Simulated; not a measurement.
A search over several starts for the lowest SCF solution of AlMe2(OH) (C₂H₇AlO) at the given spin, in a small basis.

```yaml
crystal:
  periodic: [false, false, false]
  atoms:
    - {symbol: Al, position_ang: [-0.177104, -0.306114, 0.113744]}
    - {symbol: C, position_ang: [1.761357, -0.421788, -0.178444]}
    - {symbol: H, position_ang: [2.231702, 0.566248, -0.362565]}
    - {symbol: H, position_ang: [1.986453, -1.064608, -1.057342]}
    - {symbol: H, position_ang: [2.274680, -0.889122, 0.688644]}
    - {symbol: C, position_ang: [-1.238616, 1.324346, -0.152970]}
    - {symbol: H, position_ang: [-1.634916, 1.696395, 0.816929]}
    - {symbol: H, position_ang: [-2.123080, 1.130261, -0.796421]}
    - {symbol: H, position_ang: [-0.657114, 2.150376, -0.612123]}
    - {symbol: O, position_ang: [-0.983608, -1.698241, 0.626992]}
    - {symbol: H, position_ang: [-1.439745, -2.487743, 0.913565]}
basis:
  gaussian: {orbitals: def2-SVP, initial_orbitals: start.molden}
hamiltonian: {xc: pbe0, dispersion: d4}
output: {orbitals: {seedname: orbitals}}
```

The file start.molden holds the orbitals of an earlier run on this structure, at another level or in another basis.

```sh
$ dft run in.yaml --threads 4 --pin off --events-out ev --progress --plain --max-ram 3916MiB
```

Output, abridged:

```
Functional definition: PBE0
1091 factors; their error is unknown
mean field evaluation 1: about -10820.4947 eV, gradient 5.4e0 eV
mean field evaluation 2: about -10820.5613 eV, gradient 9.5e-2 eV
mean field evaluation 4: about -10820.6599 eV, gradient 2.8e-4 eV
mean field evaluation 8: about -10808.2977 eV, gradient 7.6e1 eV
mean field evaluation 16: about -10820.6598 eV, gradient 1.7e-1 eV
mean field -10820.65989995 eV, -397.6519168163 hartree, gradient 9.4e-6 eV, S^2 0.000000; 1 other end points of the search recorded, 0 dependent functions left out
reference -10820.65992968 eV, -397.6519179091 hartree; 20, 20 occupied and 75, 75 virtual orbitals, 1091 factors
Total energy: -10820.79853551 eV, -397.6570115794 hartree
```

Hardware: 4 threads of Arm Neoverse V1 on a shared host. Wall time 1.4 s.
